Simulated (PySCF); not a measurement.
NICS in rings of unrelated molecules.

NICS = −σ at a ghost point: NICS(0) at the centroid of the ring atoms, NICS(1) 1 Å to either side along the normal of their mean plane, zz for the tensor component along that normal. Level: GIAO PBE0/pcSseg-1 (PySCF, non-relativistic, gas phase) on the GFN2-xTB geometries, one conformer each. Atom numbers follow the mapped SMILES.

Question: Order these rings by mean NICS(1)zz, lowest (most negative) first (ppm).
A. ring C4–C5–C9 in `[CH3:1][CH:2]([CH3:3])[C@@H:4]1[C@H:5]2[CH:6]=[CH:7][CH2:8][C@@H:9]12`
B. ring C7–C8–C9 in `[CH3:1][P:2]([CH:3]1[CH2:4][CH2:5][CH2:6]1)[CH:7]1[CH2:8][CH2:9]1`
C. ring P3–C5–C7 in `[CH2:1]=[CH:2][P@+:3]1([CH3:4])[C:5]([CH3:6])=[C:7]1[F:8]` (charge +1)
D. ring C6–C7–C8–C9–C10–C11 in `[OH:1][CH2:2][P:3]1[CH2:4][CH2:5][c:6]2[cH:7][cH:8][cH:9][cH:10][c:11]21`
E. ring C7–C8–C9–C10–O11 in `[CH3:1][C:2]#[C:3][P:4]([CH2:5][CH3:6])[c:7]1[cH:8][cH:9][cH:10][o:11]1`
F. ring C1–C2–C3–N4–C5–C6 in `[CH2:1]1[CH2:2][CH2:3][NH2+:4][CH2:5][CH2:6]1` (charge +1)
G. ring C5–C6–C7–C8–C9 in `[CH3:1][CH2:2]/[CH:3]=[P:4]/[CH:5]1[CH2:6][CH2:7][CH2:8][CH2:9]1`

Answer: D (-27.4), E (-25.8), B (-23.2), A (-20.4), C (-11.0), G (-4.1), F (2.6).

```tsv
SMILES	ring	NICS(0)	NICS(1)	NICS(1)zz	HOMA	rms pucker (Å)	ring atoms with four or more neighbours
OCP1CCc2ccccc21	6-membered carbocycle; formal bonds all aromatic	-8.1	-11.2	-27.4	1.00	0.00	0
CC#CP(CC)c1ccco1	5-membered ring with O; formal bonds all aromatic	-11.4	-10.2	-25.8	0.48	0.00	0
CP(C1CCC1)C1CC1	3-membered carbocycle; formal bonds all single	-44.3	-8.9	-23.2	–	0.00	3
CC(C)[C@@H]1[C@H]2C=CC[C@H]21	3-membered carbocycle; formal bonds all single	-42.3	-8.3	-20.4	–	0.00	3
C=C[P@+]1(C)C(C)=C1F	3-membered ring with P; formal bonds 1 double, 2 single	-25.4	-8.3	-11.0	–	0.00	1
CC/C=P/C1CCCC1	5-membered carbocycle; formal bonds all single	-5.8	-4.2	-4.1	–	0.18	5
C1CC[NH2+]CC1	6-membered ring with N; formal bonds all single	-2.4	-2.2	2.6	–	0.24	6
```

NICS(0) gives another order. The isotropic NICS(1) ties some rings at the printed digit and otherwise keeps the order. HOMA uses Krygowski's 1993 parameters; it is left out where a ring has a four-coordinate atom, a triple bond, no multiple bond or a kind of bond without parameters. NICS(1) and NICS(1)zz are means over the two faces.

Cost: 7 timed runs behind this (PBE0/pcSseg-1 NMR shielding; inputs of 17 to 24 atoms) took 35 s to 2.9 min of wall time each (median 77 s), on one thread of Arm Neoverse V2 or Intel Xeon Platinum 8375C (where recorded). Some machines were shared, so the times are rough.
